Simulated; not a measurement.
The gradient vanishes at this geometry of H4P, reached from a start meant as PH4, here in pieces H3P + H.

```xyz
5

P     -0.2622     0.0000    -0.2339
H     -0.2141     0.0000     1.1787
H      2.9286     0.0000    -0.3545
H     -1.2262     1.0325    -0.2951
H     -1.2262    -1.0325    -0.2951
```
Charge 0, spin multiplicity 2.

Problem. Is this stationary point a minimum or a saddle point for CAM-B3LYP/def2-TZVP, unrestricted? Give the evidence from the Hessian.

Solution. First-order saddle, 53i cm⁻¹. Modes (cm⁻¹): 53i, 61, 93, 1022, 1153, 1154, 2435, 2441, 2443. The lowest imaginary mode moves mainly H4, H5, H3. Stepping along it and relaxing lowers the energy by 11.0 kcal/mol: it rearranges (formed P1–H3), and the centre is four-coordinate with largest angles of 171° and 100°, and the point group is then C2v (minimum). At the final point <S²> = 0.76. At the first point: Which piece holds the spin is not read from the run.
